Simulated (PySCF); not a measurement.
Geometries of 2 isomers of C5H8O2S, from PBE0-D3(BJ)/def2-SVP geometry optimisation, gas phase (PySCF). One conformer each, no zero-point energy, no frequencies.

Question: Which is lower in electronic energy at this level?
A.
```xyz
16
angstrom
C      3.219   -0.688    0.586
C      1.965   -0.466    1.006
C      0.914    0.008    0.127
C     -0.348    0.252    0.508
S     -1.489    0.934   -0.656
C     -2.711   -0.348   -0.877
O     -0.794    1.103   -1.932
O     -2.157    2.059   -0.008
H      3.507   -0.517   -0.456
H      3.994   -1.044    1.267
H      1.701   -0.642    2.054
H      1.163    0.193   -0.926
H     -0.728    0.136    1.527
H     -3.181   -0.571    0.089
H     -3.452    0.081   -1.566
H     -2.237   -1.233   -1.318
```
B.
```xyz
16
angstrom
C      3.031    0.094    0.791
C      1.810    0.239    0.019
C      0.796    0.351   -0.637
C     -0.446    0.459   -1.365
S     -1.763   -0.618   -0.715
C     -1.976   -0.067    0.968
O     -2.969   -0.283   -1.466
O     -1.258   -1.984   -0.682
H      3.369    1.063    1.190
H      3.841   -0.322    0.174
H      2.877   -0.586    1.644
H     -0.863    1.479   -1.376
H     -0.364    0.113   -2.409
H     -2.317    0.976    0.967
H     -1.029   -0.189    1.508
H     -2.750   -0.724    1.385
```

Answer: A. That is `C=C/C=C/S(C)(=O)=O`, 10.7 kcal/mol below the other.

```
            SMILES                                    atoms numbered as above      E (Eh)  relative (kcal/mol)  relative (kJ/mol)  dipole (D)
C=C/C=C/S(C)(=O)=O  [CH2:1]=[CH:2]/[CH:3]=[CH:4]/[S:5]([CH3:6])(=[O:7])=[O:8]  -742.97395                  0.0                0.0        4.79
   CC#CCS(C)(=O)=O      [CH3:1][C:2]#[C:3][CH2:4][S:5]([CH3:6])(=[O:7])=[O:8]  -742.95689                 10.7               44.8        4.96
```

As drawn, the lower has a C=C bond outside aromatic rings, which the higher lacks; the higher has a C≡C bond, which the lower lacks.

Time and hardware: two timed runs behind this (PBE0-D3(BJ)/def2-SVP geometry optimisation; inputs of 16 atoms) took 1.8 min of wall time each, on one thread (processor not recorded).
